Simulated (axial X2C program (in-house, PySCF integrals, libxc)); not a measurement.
## TsF⁻: from the spin-free to the two-component result

All values were computed with an in-house all-electron X2C program for linear molecules (integrals from PySCF). Spin-free means the one-electron spin-free X2C Hamiltonian; two-component (2c) means X2C with spin–orbit coupling and atomic mean-field two-electron Coulomb and Gaunt terms, so the difference of the two also holds small scalar two-electron terms. Basis: Ts dyall-acv3z [15s17p12d9f1g], F dyall-av3z [7s6p3d2f] (cores contracted in-house); Gaussian nuclei, density fitting, unrestricted open shells. Masses: Ts 294 u (mass number), F 18.998 u.

Spin-free state: M_S = 1/2, Λ = 0 (beyond evenly filled blocks: σα); fragments Ts + F- for PBE0, MP2, CCSD, CCSD(T), M06; Ts- + F for HF.

| level | Re (Å) | ωe (cm⁻¹) | De (eV) | μ (D) |
| --- | --- | --- | --- | --- |
| PBE0 | 2.427 | 293.0 | 1.899 | -3.89 |
| HF | 2.434 | 295.2 | n/a | -4.93 |
| MP2 | 2.420 | 310.6 | 1.648 | n/a |
| CCSD | 2.419 | 310.5 | 1.688 | n/a |
| CCSD(T) | 2.422 | 309.9 | n/a | n/a |
| M06 | 2.445 | 284.3 | 1.789 | -3.95 |

Correlated methods: 15 electrons correlated (number of frozen shells: Ts 6 s, 5 p, 4 d, 2 f; F 1 s), 275 virtual spin orbitals or spinors in MP2, 90 natural virtuals in coupled cluster.

Dipoles are positive if F is the positive end and refer to the centre of mass.

Two-component determinant lowest at the distance of the search:

Ω = 1/2 (⟨Sz⟩ = 0.27, ⟨Lz⟩ = 0.23 at HF); fragments Ts + F-.

```json
{"level": "PBE0", "Re (Å)": "2.467", "ωe (cm⁻¹)": "281.9", "De (eV)": "1.451", "μ (D)": "-3.78"}
{"level": "HF", "Re (Å)": "2.502", "ωe (cm⁻¹)": "261.4", "De (eV)": "n/a", "μ (D)": "-4.53"}
{"level": "MP2", "Re (Å)": "2.495", "ωe (cm⁻¹)": "275.1", "De (eV)": "1.311", "μ (D)": "n/a"}
{"level": "CCSD", "Re (Å)": "2.489", "ωe (cm⁻¹)": "277.6", "De (eV)": "1.371", "μ (D)": "n/a"}
{"level": "CCSD(T)", "Re (Å)": "2.489", "ωe (cm⁻¹)": "279.0", "De (eV)": "n/a", "μ (D)": "n/a"}
{"level": "M06", "Re (Å)": "2.486", "ωe (cm⁻¹)": "279.8", "De (eV)": "1.590", "μ (D)": "-3.96"}
```

**Question.** From the two tables, how do the constants change at the CCSD(T) level (2c against spin-free)?

**Answer.** At the CCSD(T) level Re goes up by 0.067 Å and ωe falls by 30.9 cm⁻¹.

Occupations by symmetry block were frozen at the best pattern of an incomplete PBE0 search. Dissociation energies refer to the lowest single-determinant-based atoms at the same level and basis. De is not given where an atomic determinant may have missed its ground term or J level, or where the truncated virtual space spoils (T). Density functionals use the spin component along the axis (collinear). CCSD and (T) use frozen natural virtuals with an MP2 correction for the truncation; (T) itself is uncorrected, so its De runs slightly low. The functionals have no current-density term, which raises determinants with orbital currents, atoms included. The highest occupied level of some functionals is positive through self-interaction error; at Hartree–Fock it is bound. With the outer-core shells frozen, correlated bond lengths of heavy atoms tend to come out a few hundredths of an ångström too long.

Timing: 10 timed runs behind this (inputs of 2 atoms) took 9.6 to 79 s of wall time each (median 19 s), on one thread of Arm Neoverse V1. The hosts were shared, so the times are rough.
